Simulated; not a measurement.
Reactions of CH$_{8}$BNSi (`CB[SiH2]N`).

Gas-phase electronic energies from the program, PBE0-D4/def2-TZVP geometries. CCSD(T)/CBS adds triple-zeta CCSD(T) − MP2 to the extrapolated MP2 energy (def2 sets, frozen cores). This one scheme is used for every species. def2 core potentials past Kr. For Ge, I, Sn outer-core shells are correlated without core-valence functions, which leaves a few kJ/mol of doubt a bond. Scalar relativity is left out up to krypton. One conformer a species, not always the lowest. Close contacts that the SMILES don't draw, and that count in the energies: H···Al 1.86 Å in `N[SiH2]B[CH2][AlH2]`.

```tsv
reaction	HF/CBS(def2) (kcal/mol)
`CB[SiH2]N` + NH₃ → `NB[SiH2]N` + CH₄	-32.9
`CB[SiH2]N` + CH₃OH → `CBOC` + `N[SiH3]`	-45.0
`CB[SiH2]N` + `[CH3][AlH2]` → `N[SiH2]B[CH2][AlH2]` + CH₄	-6.1
`CB[SiH2]N` + `NC[SiH3]` → `CBNC[SiH3]` + `N[SiH3]`	-41.6
`CB[SiH2]N` + `C=CI` → `C=C(I)BC` + `N[SiH3]`	-14.1
`CB[SiH2]N` + H₂ → `BC` + `N[SiH3]`	-17.2
`CB[SiH2]N` + `C=N` → `C=N[SiH2]N` + `BC`	-20.8
`CB[SiH2]N` + `[OH][SnH3]` → `N[SiH2][O][SnH3]` + `BC`	-41.8
`CB[SiH2]N` + `[NH2][GeH2][OH]` → `N[SiH2][O][GeH2][NH2]` + `BC`	-42.1
`CB[SiH2]N` + H₂ → `B[SiH2]N` + CH₄	-10.1
```

Give the CCSD(T)/CBS values in the same order. (Estimate.)

The calculation gave: -33.6, -42.2, -19.2, -41.7, -14.8, -9.6, -16.9, -37.3, -37.7, -4.3 kcal/mol.

Largest T1 diagnostic: 0.014, for `[OH][SnH3]`.

Wall times of runs on species here (2 to 15 atoms): PBE0-D4/def2-TZVP relaxation (22 runs), 0.15 s to 2.5 min each on 2 to 4 threads, plus one NVIDIA H100 GPU for one of the runs; PBE0-D4/def2-TZVP vibrational analysis (17 runs), 0.15 s to 3.1 min each on 2 to 4 threads. They ran on various AMD EPYC, Arm Neoverse and Intel Xeon processors (where recorded). Some hosts and some GPUs were shared, so the times are rough. The program was a development build.
